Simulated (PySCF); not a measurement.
PBE against B3LYP for molecules with a metal or metalloid centre: dipole moment.

Values in D, from PySCF. Where two bases are given, the first is that of PBE. B3LYP is a level with its own limits.

```csv
system,basis,PBE,B3LYP,PBE − B3LYP
Si(H)2(OH)(OiPr) singlet,def2-TZVP,1.89,1.96,-0.08
neopentasilane singlet,def2-SVP,0.00,0.00,0.00
Si(H)(OMe) singlet,def2-TZVP,1.57,1.46,0.11
B(H)(Vi)(NH2) singlet,def2-TZVP,1.69,1.61,0.08
CB(C)CC[Si](O)(O)O singlet,def2-SVP,0.86,0.97,-0.11
Si(Cl)(F)(SiH3)2 singlet,def2-TZVP,1.63,1.77,-0.14
In(H)(SMe)2 singlet,def2-TZVP,2.71,2.81,-0.10
Al(GeH3)2(H) singlet,def2-TZVP,0.34,0.43,-0.09
B(F)(Me)(nBu) singlet,def2-SVP,0.99,1.07,-0.08
Sn(H)2(OMe)2 singlet,def2-TZVP,0.67,0.76,-0.10
Be(I)(iPr) singlet,def2-TZVP,0.82,0.90,-0.08
dimethyl diselenide singlet,def2-TZVP,1.81,1.83,-0.01
Ga(OMe)2(Ph) singlet,def2-SVP,1.04,1.14,-0.10
Ga(F)2(tBu) singlet,def2-TZVP,3.97,4.13,-0.16
C[SiH](C)[Si](F)(F)F singlet,def2-TZVP,3.30,3.39,-0.10
Ga(F)2(SiH3) singlet,def2-TZVP,3.49,3.71,-0.22
Ti(F)4 singlet,def2-TZVP,0.01,0.01,0.00
Be(Cl)2 singlet,def2-TZVP,0.00,0.00,0.00
Hf(O)2 singlet,def2-TZVP,7.39,8.03,-0.64
F[Si](F)(F)[SiH2][Ge]([Cl])([Cl])[Cl] singlet,def2-TZVP,2.36,2.54,-0.18
Si(I)4 singlet,def2-TZVP,0.00,0.00,0.00
Si(Me)2 singlet,def2-TZVP,1.30,1.15,0.15
Si(All)(H)(OMe)2 singlet,def2-SVP,1.82,1.81,0.01
CB(C)[SiH2][Si](F)(F)F singlet,def2-TZVP,4.01,4.19,-0.18
```

The mean difference from B3LYP is -0.08 D (median -0.09) and the mean absolute one 0.11 D (median 0.10); PBE lies above in 5 and below in 19 of 24 cases. It is closest for Be(Cl)2 singlet (0.00), Si(I)4 singlet (0.00), neopentasilane singlet (0.00) and furthest off for Hf(O)2 singlet (-0.64), Ga(F)2(SiH3) singlet (-0.22), CB(C)[SiH2][Si](F)(F)F singlet (-0.18).
